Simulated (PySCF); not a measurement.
**How methods differ on the ionisation energy of Po⁵⁰⁺**

Po⁵⁰⁺ [Ar] 3d10 4s2 4p4 [4p1/2^2 4p3/2^2, M_J = 2] → Po⁵¹⁺ [Ar] 3d10 4s2 4p3 [4p1/2^2 4p3/2^1, M_J = 3/2], as a difference of total energies. Calculation: PySCF 2.14, in an uncontracted even-tempered set (16 s from 7.4 bohr⁻², ratio 2.8; 14 p from 9.6 bohr⁻², ratio 2.8; 8 d from 17 bohr⁻², ratio 2.8; 4 f from 43 bohr⁻², ratio 3); the two-component X2C-1e Hamiltonian. Correlated levels: [Ne] frozen; the 78 highest virtual spinors dropped. "Screened" scales the spin-orbit matrix elements by Boettger's factors to mimic the two-electron term; Breit and QED terms are absent.

```csv
method,ionisation energy (eV)
GHF (spin-free),2909.5
GMP2 (spin-free),2911.0
GHF (screened spin-orbit),2866.2
GMP2 (screened spin-orbit),2867.1
```

Breit and QED terms and the two-electron picture change are absent.

The spin-free rows relax to the high-spin LS determinant and lack the spin-orbit shift.

The labels give the starting determinants; with spin-orbit coupling the two ends relaxed to ⟨J²⟩ = 6.00, ⟨L²⟩ = 3.36, ⟨S²⟩ = 1.48 and ⟨J²⟩ = 3.75, ⟨L²⟩ = 2.65, ⟨S²⟩ = 1.56.

For comparison: 2873 ± 4 eV (theoretical estimate listed by NIST; NIST Atomic Spectra Database, ionization energies).
